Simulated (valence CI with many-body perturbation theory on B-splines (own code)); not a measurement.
**Cf XXXIV: calculated level list**

Level of theory: relativistic CI+MBPT: five valence electrons over a frozen Dirac-Fock core [Kr] 4d10 4f14, radial functions for each j: 11 s, 11 p, 10 d, 8 f, 5 g, 2 h, with the one-electron correlation potential Σ1, the two-electron term Σ2, the three-electron term Σ3, Breit, model QED; selected CI, second order for the rest, scaled by the run's own slope (own B-spline code, finite nucleus).

The last digits are not significant, and no measured levels were compared; by estimate large intervals hold to a few tenths of a per cent, small ones and those within an open d or f shell to about a per cent. Among the levels kept, up to 260 cm⁻¹ of a level comes from second order outside the variational space, and about a tenth of that is noise between levels of different J, which matters for small intervals. The list stops below the first excitations out of the core.

Levels 1 to 10 of 10, with energies above the lowest level, (5s^2 5p1/2^2 5p3/2) J=3/2. "Leading %" is the weight of the configuration and term that name the level; weights of strongly mixed levels are sums over their largest components and can fall short. In the jj column 3d3/2^4 stands for four electrons in 3d with j = 3/2.

```json
{"No.": "1", "Configuration": "5s2 5p3", "Term": "2P°", "J": "3/2", "E (cm⁻¹)": "0", "Leading %": "48", "Second component": "27 % 5s2 5p3 2D°", "g": "1.351", "Leading jj": "5s^2 5p1/2^2 5p3/2 (99 %)"}
{"No.": "2", "Configuration": "5s2 5p3", "Term": "4S°", "J": "3/2", "E (cm⁻¹)": "823850", "Leading %": "55", "Second component": "44 % 5s2 5p3 2D°", "g": "1.462", "Leading jj": "5s^2 5p1/2 5p3/2^2 (99 %)"}
{"No.": "3", "Configuration": "5s2 5p3", "Term": "2D°", "J": "5/2", "E (cm⁻¹)": "853410", "Leading %": "99", "Second component": "", "g": "1.197", "Leading jj": "5s^2 5p1/2 5p3/2^2 (99 %)"}
{"No.": "4", "Configuration": "5s2 5p3", "Term": "2P°", "J": "1/2", "E (cm⁻¹)": "891840", "Leading %": "99", "Second component": "", "g": "0.661", "Leading jj": "5s^2 5p1/2 5p3/2^2 (99 %)"}
{"No.": "5", "Configuration": "5s2 5p2 5d", "Term": "2D", "J": "3/2", "E (cm⁻¹)": "994080", "Leading %": "41", "Second component": "34 % 5s2 5p2 5d 4F", "g": "0.788", "Leading jj": "5s^2 5p1/2^2 5d3/2 (99 %)"}
{"No.": "6", "Configuration": "5s2 5p2 5d", "Term": "2D", "J": "5/2", "E (cm⁻¹)": "1182600", "Leading %": "33", "Second component": "20 % 5s2 5p2 5d 4D", "g": "1.209", "Leading jj": "5s^2 5p1/2^2 5d5/2 (97 %)"}
{"No.": "7", "Configuration": "5s 5p4", "Term": "4P", "J": "5/2", "E (cm⁻¹)": "1470100", "Leading %": "68", "Second component": "28 % 5s 5p4 2D", "g": "1.470", "Leading jj": "5s 5p1/2^2 5p3/2^2 (95 %)"}
{"No.": "8", "Configuration": "5s 5p4", "Term": "2S", "J": "1/2", "E (cm⁻¹)": "1551300", "Leading %": "61", "Second component": "26 % 5s 5p4 4P", "g": "2.066", "Leading jj": "5s 5p1/2^2 5p3/2^2 (95 %)"}
{"No.": "9", "Configuration": "5s 5p4", "Term": "2P", "J": "3/2", "E (cm⁻¹)": "1559000", "Leading %": "45", "Second component": "34 % 5s 5p4 2D", "g": "1.184", "Leading jj": "5s 5p1/2^2 5p3/2^2 (93 %)"}
{"No.": "10", "Configuration": "5s2 5p3", "Term": "2P°", "J": "3/2", "E (cm⁻¹)": "1721500", "Leading %": "51", "Second component": "28 % 5s2 5p3 2D°", "g": "1.315", "Leading jj": "5s^2 5p3/2^3 (99 %)"}
```

The ionisation energy to 5s2 5p2 3P_0 of the next ion comes out as 1115.7 eV (NIST: 1120 ± 60 eV (theoretical)). All 10 levels together are meant to be complete up to 1782000 cm⁻¹.

Run time: the calculation behind this took 2 min of wall time on one thread of Arm Neoverse V2. The host was shared, so the time is rough.
